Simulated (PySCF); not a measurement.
# Relativistic effects on the NMR shieldings of [OsCp(CO)2(CNH)]+, [C₈H₆NO₂Os]+

Geometry (Å), atoms numbered from 1 in this order:
```xyz
18

Os    0.0873    0.2261   -0.4552
C     0.8305   -0.9507    1.3404
C    -0.5983   -0.9562    1.3725
C    -1.0574    0.3820    1.5072
C     0.1007    1.2346    1.5811
C     1.2543    0.4132    1.4857
H     1.4774   -1.8250    1.2878
H    -1.2329   -1.8395    1.2961
H    -2.0962    0.7001    1.5877
H     0.0940    2.3155    1.7190
H     2.2872    0.7605    1.5222
C     1.6404    0.3830   -1.5647
O     2.5972    0.4798   -2.1709
C    -0.7685    1.6592   -1.3955
O    -1.2898    2.5363   -1.8964
C    -0.6794   -1.0719   -1.7058
N    -1.1502   -1.8735   -2.4061
H    -1.5528   -2.5565   -3.0272
```

Total charge +1.

[PySCF 2.14 with density-fitted X2C routines: GIAO shieldings; PBE0/pcSseg-1 (x2c-TZVPall-2c with s functions decontracted on Os), no solvent, Gaussian nuclear model, structure from PBE0-D3(BJ)/def2-SVP]

Equivalent atoms are averaged.

Isotropic shieldings, SFX2C-1e:
```tsv
atoms	σ (ppm)
Os1	4259
O13/O15	-84.7
N17	82.9
C2/C3/C4/C5/C6	91.6
C12/C14	-26.3
C16	18.8
H7/H8/H9/H10/H11	25.60
H18	26.24
```

**Question.** What does spin–orbit coupling add to each value?

**Answer.** 
```tsv
atoms	place against the nearest atom past Zn	spin change	σ, full (ppm)
Os1	itself	+3945	8204
O13/O15	2 bonds away	-0.4	-85.2
N17	2 bonds away	-3.0	80.0
C2/C3/C4/C5/C6	bonded	+1.3	92.9
C12/C14	bonded	+32.3	6.1
C16	bonded	+38.4	57.2
H7/H8/H9/H10/H11	2 bonds away	-0.37	25.23
H18	3 bonds away	+0.06	26.30
```

Spin change: spin–orbit X2C less spin-free X2C; at a heavy nucleus it also holds the spin-dependent field terms, which shield all compounds of the element alike (a few ppm at F already). Among H and C the largest spin change is at C16 (bonded): shielded by 38.4 ppm, so its chemical shift falls against a spin-free estimate.

**Question.** How much does spin–orbit coupling lower the total energy, and what happens to the HOMO–LUMO gap?

**Answer.** With screened-nuclear spin–orbit coupling the energy falls by 389.8 eV, nearly all of it in the cores of the heavy atoms; the gap goes from 6.71 to 6.52 eV.

Of two timed runs behind this (inputs of 18 atoms), the shorter needed 5 min of wall time and the longer 20 min, on one thread of Arm Neoverse V1. The hosts were shared with other jobs.
